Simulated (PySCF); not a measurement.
A series of related molecules.

All values: PBE0/pcSseg-1 (PySCF) at GFN2-xTB geometries, gas phase, one conformer each.

Task: Rank by HOMO–LUMO gap, highest first.
A. `CCN1N=NC=C1C(C)C`
B. `c1([SiH3])cnnn1[SiH](C)C`
C. `Cn1nncc1[SiH3]`
D. `CCn1nncc1C(C)=O`

Result: A (7.36 eV), C (7.13 eV), B (6.93 eV), D (5.95 eV).

Task: Rank by HOMO energy, lowest first.
A. `CCn1nncc1C(C)C`
B. `CCn1nncc1OC`
C. `CCn1nncc1C(C)=O`
D. `CCCN1N=NC=C1[SiH3]`

Result: C (-7.87 eV), D (-7.53 eV), A (-7.08 eV), B (-6.80 eV).

All values together:

```csv
SMILES,change,formula,μ (D),HOMO (eV),LUMO (eV),lowest IAO charge (e),highest IAO charge (e),lowest Hirshfeld charge (e),highest Hirshfeld charge (e)
CCn1nncc1[SiH3],parent,C4H9N3Si,4.37,-7.55,-0.44,-0.423 (C),+0.603 (Si),-0.147 (N),+0.320 (Si)
CC(C)Cn1nncc1[SiH3],C2H5 replaced by iBu,C6H13N3Si,4.31,-7.55,-0.45,-0.422 (C),+0.604 (Si),-0.147 (N),+0.320 (Si)
CC(C)n1nncc1[SiH3],C2H5 replaced by iPr,C5H11N3Si,4.18,-7.49,-0.41,-0.425 (C),+0.600 (Si),-0.147 (N),+0.318 (Si)
C[Si](C)(C)n1nncc1[SiH3],C2H5 replaced by SiMe3,C5H13N3Si2,4.16,-7.51,-0.52,-0.729 (C),+1.174 (Si),-0.216 (C),+0.459 (Si)
CCn1nncc1C(C)=O,SiH3 replaced by COCH3,C6H9N3O,2.39,-7.87,-1.91,-0.477 (C),+0.372 (C),-0.217 (O),+0.161 (C)
CCn1nncc1C(C)C,SiH3 replaced by iPr,C7H13N3,5.15,-7.08,0.28,-0.424 (C),+0.173 (H),-0.152 (N),+0.057 (H)
CC(C)(C)n1nncc1[SiH3],C2H5 replaced by tBu,C6H13N3Si,4.17,-7.51,-0.40,-0.420 (C),+0.601 (Si),-0.149 (N),+0.317 (Si)
Cn1nncc1[SiH3],C2H5 replaced by CH3,C3H7N3Si,4.37,-7.59,-0.46,-0.319 (C),+0.605 (Si),-0.147 (N),+0.320 (Si)
CCCn1nncc1[SiH3],C2H5 replaced by nPr,C5H11N3Si,4.41,-7.53,-0.44,-0.421 (C),+0.603 (Si),-0.147 (N),+0.319 (Si)
CCn1nncc1OC,SiH3 replaced by OCH3,C5H9N3O,5.00,-6.80,0.42,-0.426 (C),+0.220 (C),-0.149 (N),+0.096 (C)
CC[C@H](C)n1nncc1[SiH3],C2H5 replaced by sBu,C6H13N3Si,4.11,-7.49,-0.42,-0.424 (C),+0.600 (Si),-0.147 (N),+0.318 (Si)
C[SiH](C)n1nncc1[SiH3],C2H5 replaced by SiHMe2,C4H11N3Si2,3.72,-7.53,-0.60,-0.729 (C),+1.044 (Si),-0.212 (C),+0.434 (Si)
```

Conformers: `[CH3:1][CH2:2][n:3]1[n:4][n:5][cH:6][c:7]1[SiH3:8]` with C1–C2–N3–N4 100°; `[CH3:1][CH:2]([CH3:3])[CH2:4][n:5]1[n:6][n:7][cH:8][c:9]1[SiH3:10]` with C1–C2–C4–N5 172°, C2–C4–N5–N6 96°; `[CH3:1][CH:2]([CH3:3])[n:4]1[n:5][n:6][cH:7][c:8]1[SiH3:9]` with C1–C2–N4–N5 -60°; `[CH3:1][CH2:2][n:3]1[n:4][n:5][cH:6][c:7]1[C:8]([CH3:9])=[O:10]` with C1–C2–N3–N4 96°, C6–C7–C8–C9 2°; `[CH3:1][CH2:2][n:3]1[n:4][n:5][cH:6][c:7]1[CH:8]([CH3:9])[CH3:10]` with C1–C2–N3–N4 95°, C6–C7–C8–C9 61°; `[CH3:1][CH2:2][CH2:3][n:4]1[n:5][n:6][cH:7][c:8]1[SiH3:9]` with C1–C2–C3–N4 178°, C2–C3–N4–N5 91°; `[CH3:1][CH2:2][n:3]1[n:4][n:5][cH:6][c:7]1[O:8][CH3:9]` with C1–C2–N3–N4 90°, C6–C7–O8–C9 2°; `[CH3:1][CH2:2][C@H:3]([CH3:4])[n:5]1[n:6][n:7][cH:8][c:9]1[SiH3:10]` with C1–C2–C3–C4 -175°, C2–C3–N5–N6 57°; `[CH3:1][SiH:2]([CH3:3])[n:4]1[n:5][n:6][cH:7][c:8]1[SiH3:9]` with C1–Si2–N4–N5 41°.

Task: Give the shifts from the parent, `CCn1nncc1[SiH3]`.

Result: 
| SMILES | change in μ (D) | change in HOMO (eV) | change in LUMO (eV) |
| --- | --- | --- | --- |
| CC(C)Cn1nncc1[SiH3] | -0.06 | 0.00 | -0.01 |
| CC(C)n1nncc1[SiH3] | -0.19 | +0.06 | +0.03 |
| C[Si](C)(C)n1nncc1[SiH3] | -0.21 | +0.04 | -0.08 |
| CCn1nncc1C(C)=O | -1.98 | -0.32 | -1.47 |
| CCn1nncc1C(C)C | +0.78 | +0.47 | +0.72 |
| CC(C)(C)n1nncc1[SiH3] | -0.20 | +0.04 | +0.04 |
| Cn1nncc1[SiH3] | 0.00 | -0.04 | -0.02 |
| CCCn1nncc1[SiH3] | +0.04 | +0.02 | 0.00 |
| CCn1nncc1OC | +0.63 | +0.75 | +0.86 |
| CC[C@H](C)n1nncc1[SiH3] | -0.26 | +0.06 | +0.02 |
| C[SiH](C)n1nncc1[SiH3] | -0.65 | +0.02 | -0.16 |

Cost: 12 timed runs behind this (PBE0/pcSseg-1 NMR shielding; inputs of 14 to 23 atoms) took 22 s to 4 min of wall time each (median 58 s), on one thread of various AMD EPYC and Arm Neoverse processors (where recorded). Some hosts were shared with other jobs.
